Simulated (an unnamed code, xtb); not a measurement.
**Relative energy of two structures of C3H2MgO**

We compare I, a singlet given by its coordinates, with II, `O=CC#[C][MgH]`, a singlet. Both are isolated molecules in the gas phase, relaxed with PBE0-D3(BJ)/pcseg-1.

I (Å):

```xyz
7

C     1.7362   -2.5319   -1.6931
C     0.3798   -2.3010   -1.4769
C    -0.3123   -1.6183   -0.6349
Mg    1.5713   -0.6225    0.0446
O     2.5511   -1.5485   -1.5829
H     2.1285   -3.5427   -1.8637
H    -1.3307   -1.2395   -0.6237
```

Close contacts (Å): C1–C2 1.39, C1–O5 1.28, C2–C3 1.29, C3–Mg4 2.24, Mg4–O5 2.11, C1–H6 1.10, C3–H7 1.09.

II (Å):

```xyz
7

C    -0.2783    0.4297   -0.8671
C     0.8280    1.0460   -0.1809
C     1.7707    1.5293    0.4360
Mg    3.3497    2.4265    1.4020
O    -0.8398    0.9100   -1.8250
H    -0.5931   -0.5491   -0.4446
H     4.6517    3.1578    2.2050
```

Quicker runs give these differences E(II) − E(I): GFN2-xTB +14.0 kcal/mol; HF/STO-3G −59.7 kcal/mol (at GFN2-xTB geometries); r2SCAN-D4/def2-SVP −1.7 kcal/mol (at GFN2-xTB geometries).

Q: Estimate E(II) − E(I) at the level CCSD(T)/def2-SVP + ΔMP2/def2-TZVPP.

A: Calculated at CCSD(T)/def2-SVP + ΔMP2/def2-TZVPP: E(II) − E(I) = −5.1 kcal/mol, so structure II lies lower.

Level by level:

```json
{"level": "GFN2-xTB", "geometry": "GFN2-xTB", "E(II) − E(I) (kcal/mol)": "+14.0", "departure from the last row (kcal/mol)": "+19.1", "job, with rough time for the two": "optimisation"}
{"level": "HF/STO-3G", "geometry": "GFN2-xTB", "E(II) − E(I) (kcal/mol)": "−59.7", "departure from the last row (kcal/mol)": "−54.6", "job, with rough time for the two": "single point, 0.36 s"}
{"level": "r2SCAN-D4/def2-SVP", "geometry": "GFN2-xTB", "E(II) − E(I) (kcal/mol)": "−1.7", "departure from the last row (kcal/mol)": "+3.5", "job, with rough time for the two": "single point, 3.9 s"}
{"level": "PBE0-D3(BJ)/pcseg-1", "geometry": "PBE0-D3(BJ)/pcseg-1", "E(II) − E(I) (kcal/mol)": "−3.9", "departure from the last row (kcal/mol)": "+1.3", "job, with rough time for the two": "optimisation, 35 s"}
{"level": "HF/def2-SVP", "geometry": "PBE0-D3(BJ)/pcseg-1", "E(II) − E(I) (kcal/mol)": "−31.5", "departure from the last row (kcal/mol)": "−26.3", "job, with rough time for the two": "part of the CCSD(T) run"}
{"level": "MP2/def2-SVP", "geometry": "PBE0-D3(BJ)/pcseg-1", "E(II) − E(I) (kcal/mol)": "−8.5", "departure from the last row (kcal/mol)": "−3.4", "job, with rough time for the two": "part of the CCSD(T) run"}
{"level": "CCSD(T)/def2-SVP", "geometry": "PBE0-D3(BJ)/pcseg-1", "E(II) − E(I) (kcal/mol)": "−8.4", "departure from the last row (kcal/mol)": "−3.2", "job, with rough time for the two": "single point"}
{"level": "CCSD(T)/def2-SVP + ΔMP2/def2-TZVPP", "geometry": "PBE0-D3(BJ)/pcseg-1", "E(II) − E(I) (kcal/mol)": "−5.1", "departure from the last row (kcal/mol)": "", "job, with rough time for the two": "single point, 29 s"}
```

GFN2-xTB puts the two in the other order. The largest departure from CCSD(T)/def2-SVP + ΔMP2/def2-TZVPP is that of HF/STO-3G, 54.6 kcal/mol. The last row adds to CCSD(T) the change of the MP2 difference between the two basis sets, here +3.2 kcal/mol, a large step that makes the value less sure.

With harmonic frequencies from PBE0-D3(BJ)/pcseg-1 (ideal gas, rigid rotor, one conformer each, 298.15 K, 1 atm): the zero-point term adds −3.2 kcal/mol; ΔH is −7.6 and ΔG −9.5 kcal/mol.

The T1 diagnostic of structure I is large, so the coupled-cluster value is less sure. The correlated steps freeze 5 core orbitals; the last core shell of Mg is correlated, in a basis made for valence electrons. Mirror images aren't counted in ΔG. Codes used: unnamed code, xtb 6.7.1; the last row on 1 thread of Intel(R) Xeon(R) Platinum 8488C (Sapphire Rapids) on a shared host.

Wall time of the runs with 7 atoms in the input: unnamed code (12 runs), 0.18 to 63 s each. They ran on one thread of Intel Xeon Platinum 8488C (Sapphire Rapids). The times give a sense of scale. The machines were shared, and the unnamed code was a development build.
